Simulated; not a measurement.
Reactions of C3H4SSe (`CSC#C[SeH]`).

Isolated molecules relaxed with PBE0-D4/def2-TZVP; ΔE leaves out vibrations. CCSD(T)/CBS is the MP2 limit (def2-TZVPP, def2-QZVPP) plus CCSD(T) − MP2 in def2-TZVPP, frozen cores. This one scheme is used for every species. DFT in def2-TZVPP. B3LYP here is the variant with VWN-RPA as its local correlation; programs differ in this. For Ge, Se outer-core shells are correlated without core-valence functions, which leaves a few kJ/mol of doubt a bond. Scalar relativity is left out up to krypton. One conformer a species, not always the lowest.

```tsv
reaction	B3LYP-D4 (kJ/mol)	CCSD/CBS(def2) (kJ/mol)	ωB97X-V (kJ/mol)	CCSD(T)/CBS(def2) (kJ/mol)
`CSC#C[SeH]` + NH₃ → `NC#C[SeH]` + CH₃SH	32	33	25	39
`CSC#C[SeH]` + `C[O][GeH]([F])[Cl]` → `C[O][Ge]([F])([Cl])[SeH]` + `C#CSC`	-94	-101	-95	-100
`CSC#C[SeH]` + propene → `C=C(C)[SeH]` + `C#CSC`	8	0	4	-1
`CSC#C[SeH]` + `N=C[SiH3]` → `N=C([SiH3])[SeH]` + `C#CSC`	-18	-19	-16	-21
`CSC#C[SeH]` + PH₃ → `P[SeH]` + `C#CSC`	-44	-53	-46	-51
`CSC#C[SeH]` + `CC=S` → `CC(=S)[SeH]` + `C#CSC`	-18	-18	-14	-21
`CSC#C[SeH]` + H₂ → `C#C[SeH]` + CH₃SH	-28	-47	-38	-39
```

Largest T1 diagnostic: 0.016, for `CC=S`.

Wall times of runs on species here: PBE0-D4/def2-TZVP vibrational analysis (13 runs), 0.15 s to 2.7 min each. They ran on 2 to 4 threads of various AMD EPYC, Arm Neoverse and Intel Xeon processors (where recorded). Some shared hosts; development build.
